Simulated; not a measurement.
C₂H₂BrClSe, SMILES `ClC(=[Se])CBr`. The species carries charge 0 and has multiplicity 1.

Cartesian coordinates in Å:
```
Cl -1.735 -0.217 -1.236
C -0.359 -0.681 -0.320
Se 0.248 -2.324 -0.271
C 0.244 0.437 0.452
Br 1.095 1.724 -0.739
H 1.021 0.067 1.114
H -0.515 0.995 1.000
```

(1) List the harmonic frequencies (cm⁻¹, unscaled) at PBE0-D4/def2-TZVP. (Best estimate.)

(2) Is this a minimum?

(3) Give the ideal-gas thermochemistry at 298.15 K and 1 bar (rigid rotor, harmonic oscillator; point group C1, symmetry number 1).

Results:

(1) Computed: 46, 130, 270, 296, 451, 589, 657, 826, 979, 1153, 1197, 1243, 1452, 3111, 3205.

(2) Yes, all 15 modes are real.

(3) Zero-point energy 93.3 kJ/mol; H(298) − E = 111.5 kJ/mol; entropy 356.8 J/(mol·K), of which translation 176.1, rotation 126.2, vibration 54.5; G(298) − E = 5.1 kJ/mol. Modes under 100 cm⁻¹ are hindered rotations or soft bends, so the harmonic entropy is rough.

Wall times of runs on this molecule (7 atoms): PBE0-D4/def2-TZVP relaxation, 20 s; PBE0-D4/def2-TZVP vibrational analysis, 78 s. They ran on one NVIDIA H100 GPU, with 2 threads of AMD EPYC 7R13. The hosts and some GPUs were shared, and the program was a development build.
